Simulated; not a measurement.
Two members of one family (Series GeHX3), computed with an electronic-structure code in the gas phase. The two geometries come from different levels. Binding counts from free atoms in the multiplicity of their measured ground term, without zero-point energy. A dash marks a value that wasn't run or was left out as unsound. The structures are stationary points that may keep the symmetry of their start.

First: GeHF3 (singlet, charge 0, PBE0-D4/def2-TZVP geometry).

```xyz
5

Ge   -0.082   -0.018    0.019
H    -1.532   -0.327    0.342
F     0.968   -0.406    1.307
F     0.167    1.635   -0.327
F     0.478   -0.885   -1.341
```

```
                 level  HOMO (eV)  LUMO (eV)  gap (eV)  vertical IE (eV)  binding per atom (eV)
      PBE-D4/def2-TZVP      -9.58      -1.58      8.00             13.20                   3.71
    B3LYP-D4/def2-TZVP     -11.11      -0.89     10.22                 –                   3.58
     PBE0-D4/def2-TZVP     -11.35      -0.46     10.89             13.92                   3.57
CAM-B3LYP-D4/def2-TZVP     -12.85       0.53     13.38                 –                   3.66
     ωB97M-V/def2-TZVP     -13.69       1.61     15.30                 –                   3.63
```

Second: GeHBr3 (singlet, charge 0, r2SCAN-D4/def2-SVP geometry).

Cartesian coordinates in Å:
```
Ge 0.155 -0.003 -0.036
H 1.645 -0.038 -0.371
Br -0.213 -1.072 1.963
Br -1.035 -1.061 -1.688
Br -0.552 2.173 0.131
```

Estimate the same table for the second.


| level | HOMO (eV) | LUMO (eV) | gap (eV) | vertical IE (eV) | binding per atom (eV) |
| --- | --- | --- | --- | --- | --- |
| PBE-D4/def2-TZVP | -7.33 | -3.02 | 4.30 | 9.97 | 2.58 |
| B3LYP-D4/def2-TZVP | -8.34 | -2.45 | 5.89 | – | 2.47 |
| PBE0-D4/def2-TZVP | -8.62 | -2.15 | 6.47 | 10.49 | 2.55 |
| CAM-B3LYP-D4/def2-TZVP | -9.92 | -1.18 | 8.74 | – | 2.46 |
| ωB97M-V/def2-TZVP | -10.82 | -0.22 | 10.60 | – | 2.48 |

Timing: 20 timed runs behind this (inputs of 5 atoms) took 1.1 to 38 s of wall time each (median 5.6 s), on 2 to 4 threads of AMD EPYC 7R13 or Intel Xeon at 2.5 GHz. For example: PBE-D4/def2-TZVP single point (6 runs), 1.1 to 20 s each; B3LYP-D4/def2-TZVP single point (2 runs), 1.5 to 14 s each; CAM-B3LYP-D4/def2-TZVP single point (2 runs), 1.8 to 21 s each; wB97M-V/def2-TZVP single point (2 runs), 3.6 to 29 s each. The times give a sense of scale, and aren't a controlled comparison. The hosts were shared, so the times are rough. The program was a development build.
